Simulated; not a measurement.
Species: Fr80+. Configuration: [He] 2s2 2p3 (the NIST ground configuration). Calculated with a radial shooting solver on a logarithmic mesh with Libxc functionals: non-relativistic Kohn-Sham, LB94 model potential, spin-polarised, spherical densities, point nucleus; open shells are filled with parallel spins first (spin-orbit coupling, left out, can overturn this in heavy ions); relativity is left out, which matters for an element this heavy.

Normalised radial functions P(r) = r R(r), r in bohr:

| r | 2s up | 2p up | 3s up |
|---|---|---|---|
| 0.00189 | 0.8872 | 0.0448 | 0.4759 |
| 0.002114 | 0.9723 | 0.0556 | 0.5215 |
| 0.002346 | 1.0562 | 0.0677 | 0.5664 |
| 0.002624 | 1.1516 | 0.0837 | 0.6174 |
| 0.002911 | 1.2441 | 0.1018 | 0.6669 |
| 0.003256 | 1.3474 | 0.1254 | 0.7219 |
| 0.003613 | 1.4456 | 0.1521 | 0.7742 |
| 0.004042 | 1.5522 | 0.1867 | 0.8307 |
| 0.004485 | 1.6502 | 0.2256 | 0.8825 |
| 0.005016 | 1.7522 | 0.2758 | 0.9361 |
| 0.005566 | 1.8408 | 0.3315 | 0.9822 |
| 0.006176 | 1.9200 | 0.3976 | 1.0228 |
| 0.006908 | 1.9907 | 0.4819 | 1.0581 |
| 0.007665 | 2.0379 | 0.5742 | 1.0803 |
| 0.008573 | 2.0629 | 0.6908 | 1.0893 |
| 0.009513 | 2.0561 | 0.8167 | 1.0805 |
| 0.01064 | 2.0095 | 0.9733 | 1.0485 |
| 0.01181 | 1.9229 | 1.1397 | 0.9940 |
| 0.01321 | 1.7756 | 1.3425 | 0.9045 |
| 0.01465 | 1.5826 | 1.5533 | 0.7894 |
| 0.01639 | 1.3087 | 1.8036 | 0.6280 |
| 0.01819 | 0.9896 | 2.0561 | 0.4421 |
| 0.02034 | 0.5757 | 2.3455 | 0.2034 |
| 0.02257 | 0.1291 | 2.6253 | -0.0509 |
| 0.02525 | -0.4109 | 2.9300 | -0.3535 |
| 0.02801 | -0.9547 | 3.2062 | -0.6510 |
| 0.03133 | -1.5660 | 3.4829 | -0.9735 |
| 0.03477 | -2.1339 | 3.7064 | -1.2562 |
| 0.03889 | -2.7148 | 3.8942 | -1.5171 |
| 0.04315 | -3.1943 | 4.0039 | -1.6930 |
| 0.04826 | -3.6109 | 4.0370 | -1.7808 |
| 0.05355 | -3.8759 | 3.9779 | -1.7425 |
| 0.05942 | -4.0017 | 3.8270 | -1.5695 |
| 0.06646 | -3.9684 | 3.5631 | -1.2220 |
| 0.07375 | -3.7820 | 3.2336 | -0.7540 |
| 0.08249 | -3.4320 | 2.8072 | -0.1183 |
| 0.09153 | -2.9994 | 2.3697 | 0.5519 |
| 0.1024 | -2.4637 | 1.8861 | 1.2936 |
| 0.1136 | -1.9484 | 1.4554 | 1.9296 |
| 0.1271 | -1.4236 | 1.0400 | 2.4775 |
| 0.141 | -0.9995 | 0.7178 | 2.7987 |
| 0.1577 | -0.6342 | 0.4487 | 2.9038 |
| 0.175 | -0.3854 | 0.2697 | 2.7772 |
| 0.1957 | -0.2060 | 0.1428 | 2.4391 |
| 0.2172 | -0.1049 | 0.0723 | 2.0023 |
| 0.2429 | -0.0454 | 0.0311 | 1.4851 |
| 0.2695 | -0.0186 | 0.0127 | 1.0336 |
| 0.3015 | -0.0062 | 0.0042 | 0.6338 |
| 0.3345 | -0.0019 | 0.0013 | 0.3643 |
| 0.3741 | -0.0005 | 0.0003 | 0.1784 |
| 0.4151 | -0.0001 | 0.0001 | 0.0815 |
| 0.4643 | 0.0000 | 0.0000 | 0.0304 |
| 0.5152 | 0.0000 | 0.0000 | 0.0105 |

2s up: eigenvalue -23440 eV, 1 radial node at r = 0.0232 bohr, <r> = 0.0709 bohr, 90 % of the charge inside 0.108 bohr. 2p up: eigenvalue -23135 eV, 0 radial nodes, <r> = 0.0596 bohr, 90 % of the charge inside 0.0956 bohr. 3s up (empty): eigenvalue -10225.9 eV, 2 radial nodes at r = 0.0221, 0.0841 bohr, <r> = 0.162 bohr, 90 % of the charge inside 0.233 bohr.

Run time: the run behind this took 0.12 s of wall time on one thread (processor not recorded).
